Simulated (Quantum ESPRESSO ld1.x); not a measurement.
Pa4+, configuration [Rn] 5f1 (the NIST ground configuration). Calculated with ld1.x of Quantum ESPRESSO 7.5: Dirac Kohn-Sham, revPBE, spin-unpolarised, spherical densities, point nucleus; open shells fill j = l - 1/2 first.

Radial electron density D(r) = 4 pi r^2 rho(r):

| r (bohr) | D(r) (e/bohr) |
|---|---|
| 0.001536 | 37.79 |
| 0.001788 | 45.27 |
| 0.002065 | 53.36 |
| 0.002384 | 62.39 |
| 0.002776 | 72.88 |
| 0.003206 | 83.54 |
| 0.003732 | 95.24 |
| 0.00431 | 106.3 |
| 0.004977 | 116.9 |
| 0.005794 | 126.7 |
| 0.006692 | 134.0 |
| 0.007728 | 138.7 |
| 0.008997 | 140.4 |
| 0.01039 | 138.9 |
| 0.012 | 134.9 |
| 0.01397 | 129.3 |
| 0.01613 | 124.7 |
| 0.01863 | 123.1 |
| 0.02169 | 126.6 |
| 0.02505 | 135.6 |
| 0.02893 | 148.9 |
| 0.03368 | 163.8 |
| 0.0389 | 173.7 |
| 0.04492 | 175.2 |
| 0.05229 | 166.8 |
| 0.06039 | 153.6 |
| 0.07031 | 142.8 |
| 0.0812 | 143.0 |
| 0.09377 | 153.7 |
| 0.1092 | 167.2 |
| 0.1261 | 168.8 |
| 0.1456 | 153.0 |
| 0.1695 | 125.6 |
| 0.1958 | 106.5 |
| 0.2261 | 105.1 |
| 0.2632 | 116.5 |
| 0.304 | 121.5 |
| 0.351 | 109.1 |
| 0.4087 | 82.03 |
| 0.472 | 57.72 |
| 0.5451 | 43.97 |
| 0.6345 | 38.76 |
| 0.7328 | 35.20 |
| 0.8463 | 29.05 |
| 0.9853 | 21.22 |
| 1.138 | 15.36 |
| 1.325 | 11.64 |
| 1.53 | 9.297 |
| 1.767 | 6.983 |
| 2.057 | 4.410 |
| 2.375 | 2.342 |
| 2.743 | 1.003 |
| 3.194 | 0.3200 |
| 3.688 | 0.08328 |
| 4.259 | 0.01598 |
| 4.959 | 0.001921 |
| 5.727 | 0.0001750 |

D(r) has 4 maxima, at r = 0.00900, 0.0428, 0.119, 0.297 bohr, and minima at 0.0183, 0.0756, 0.212 bohr, inside which lie 2.07, 10.93, 30.13 electrons.

Timing: the calculation behind this took 2.4 s (wall time) on one thread (processor not recorded).
